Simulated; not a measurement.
The numbers below are computed, except where a source is named.
Hg+, configuration [Xe] 4f14 5d9 6s1 6p1 (not the ground configuration). Level of theory: Dirac Kohn-Sham, XLYP, spin-unpolarised, spherical densities, finite nucleus; open shells fill j = l - 1/2 first; Fermi nuclear charge, rms radius 5.4648 fm (a radial shooting solver on a logarithmic mesh with Libxc functionals).

Unscreened Slater integrals over Kohn-Sham orbitals (hartree). Large and small components are both included. Empty in this configuration: 6p3/2.

| integral | value |
|---|---|
| F0(6p1/2,6p1/2) | 0.29799 |
| F0(6p1/2,6s1/2) | 0.32782 |
| G1(6p1/2,6s1/2) | 0.21231 |
| F0(6p1/2,5d5/2) | 0.36686 |
| G3(6p1/2,5d5/2) | 0.050308 |
| F0(6p1/2,5d3/2) | 0.36870 |
| G1(6p1/2,5d3/2) | 0.058951 |
| F0(6p1/2,6p3/2) | 0.28078 |
| G2(6p1/2,6p3/2) | 0.14656 |
| F0(6s1/2,6s1/2) | 0.37146 |
| F0(6s1/2,5d5/2) | 0.43870 |
| G2(6s1/2,5d5/2) | 0.10458 |
| F0(6s1/2,5d3/2) | 0.44198 |
| G2(6s1/2,5d3/2) | 0.095733 |
| F0(6s1/2,6p3/2) | 0.30411 |
| G1(6s1/2,6p3/2) | 0.17304 |
| F0(5d5/2,5d5/2) | 0.62392 |
| F2(5d5/2,5d5/2) | 0.32195 |
| F4(5d5/2,5d5/2) | 0.21294 |
| F0(5d5/2,5d3/2) | 0.63546 |
| F2(5d5/2,5d3/2) | 0.32793 |
| G2(5d5/2,5d3/2) | 0.32743 |
| G4(5d5/2,5d3/2) | 0.21678 |
| F0(5d5/2,6p3/2) | 0.33253 |
| F2(5d5/2,6p3/2) | 0.098611 |
| G1(5d5/2,6p3/2) | 0.042339 |
| G3(5d5/2,6p3/2) | 0.034063 |
| F0(5d3/2,5d3/2) | 0.64772 |
| F2(5d3/2,5d3/2) | 0.33494 |
| F0(5d3/2,6p3/2) | 0.33389 |
| F2(5d3/2,6p3/2) | 0.094856 |
| G1(5d3/2,6p3/2) | 0.036878 |
| G3(5d3/2,6p3/2) | 0.030606 |
| F0(6p3/2,6p3/2) | 0.26684 |
| F2(6p3/2,6p3/2) | 0.14316 |

Cost: the calculation behind this took 0.27 s on one thread (processor not recorded).
